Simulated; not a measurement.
F4V, charge +3, singlet, at a GFN2-xTB geometry of the parent state (such geometries of metal compounds can be far from the true shape) (the multiplicity is a formal guess); HF/STO-3G run with an electronic-structure code.

The input:
Input:
```yaml
crystal:
  periodic: [false, false, false]
  atoms:
    - {symbol: V, position_ang: [-0.00000000, -0.00000000, -0.00000000]}
    - {symbol: F, position_ang: [1.05787016, 0.73619422, -0.92212232]}
    - {symbol: F, position_ang: [0.75522470, -0.97142821, 0.99867095]}
    - {symbol: F, position_ang: [-0.99429019, -0.84029363, -0.90370040]}
    - {symbol: F, position_ang: [-0.81880467, 1.07552761, 0.82715177]}
basis:
  gaussian:
    orbitals: STO-3G
hamiltonian:
  xc: hf
total_charge: 3
```

It wrote (shortened):

```
Functional definition: HF
540 factors; integrals over basis functions are off by at most 5.2e-4 eV
mean field evaluation 1: about -35998.2533 eV, gradient 6.5e1 eV
mean field evaluation 2: about -35998.3396 eV, gradient 6.5e1 eV
mean field evaluation 4: about -36012.8546 eV, gradient 1.4e1 eV
mean field evaluation 8: about -36013.4124 eV, gradient 3.8e-1 eV
mean field evaluation 16: about -36013.4077 eV, gradient 6.7e-2 eV
mean field evaluation 32: about -36013.4457 eV, gradient 8.7e-6 eV
mean field evaluation 64: about -36013.4388 eV, gradient 1.1e0 eV
mean field evaluation 96: about -36013.4076 eV, gradient 2.7e-2 eV
mean field evaluation 128: about -36013.4106 eV, gradient 5.5e-2 eV
mean field evaluation 160: about -36012.9844 eV, gradient 2.2e0 eV
mean field evaluation 192: about -36010.9081 eV, gradient 8.3e0 eV
mean field evaluation 224: about -36013.4242 eV, gradient 1.8e-1 eV
mean field evaluation 256: about -36013.4066 eV, gradient 1.3e-1 eV
mean field -36013.44567281 eV, -1323.4697176857 hartree, gradient 5.5e-6 eV, S^2 0.000000; 4 other end points of the search recorded, 0 dependent functions left out
reference -36013.44567281 eV, -1323.4697176857 hartree; 28, 28 occupied and 10, 10 virtual orbitals, 540 factors
Total energy: -36013.44567281 eV, -1323.4697176857 hartree
```
